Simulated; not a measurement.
One change: `C=[C]([AlH2])SC` becomes `C=C(O)SC`.

PBE0-D4/def2-TZVP geometries, multiplicity 1. Each molecule was computed in one conformer, which needn't be the lowest.

```csv
property,`C=[C]([AlH2])SC`
size of the dipole moment (PBE/def2-TZVPP) / D,0.89
LUMO energy (PBE0/def2-TZVPP) / eV,-1.75
LUMO energy (B3LYP/def2-TZVPP) / eV,-1.94
HOMO–LUMO gap (PBE0/def2-TZVPP) / eV,4.40
HOMO–LUMO gap (ωB97M-V/def2-TZVPP) / eV,8.16
size of the dipole moment (B3LYP/def2-TZVPP) / D,0.90
```

(1) What does the change do to each property? (Best estimate.)

## Answers

(1) The program gave:
```csv
property,`C=C(O)SC`,shift
size of the dipole moment (PBE/def2-TZVPP) / D,1.63,0.74
LUMO energy (PBE0/def2-TZVPP) / eV,0.02,1.77
LUMO energy (B3LYP/def2-TZVPP) / eV,-0.22,1.72
HOMO–LUMO gap (PBE0/def2-TZVPP) / eV,6.65,2.25
HOMO–LUMO gap (ωB97M-V/def2-TZVPP) / eV,10.84,2.68
size of the dipole moment (B3LYP/def2-TZVPP) / D,1.62,0.72
```

With PBE0 the HOMO falls by 0.47 eV and the LUMO rises by 1.77 eV, so the gap widens by about 2.24 eV. PBE moves the HOMO by -0.34 eV and ωB97M-V by -0.58 eV. Dipoles are sizes alone; their direction can turn.

B3LYP here is the variant with VWN-RPA as its local correlation; programs differ in this.

Positive LUMOs are unbound, so they and the gaps depend on the basis.

Wall times of runs on species here (11 to 12 atoms): PBE0-D4/def2-TZVPP single point (2 runs), 2.1 to 3.9 s each; wB97M-V/def2-TZVPP single point (2 runs), 8 to 14 s each; PBE0-D4/def2-TZVP relaxation (2 runs), 36 to 60 s each; PBE0-D4/def2-TZVP vibrational analysis, 3.4 min. They ran on 4 threads of Arm Neoverse V1 or Arm Neoverse V2 (where recorded). Some hosts were shared, and the program was a development build.
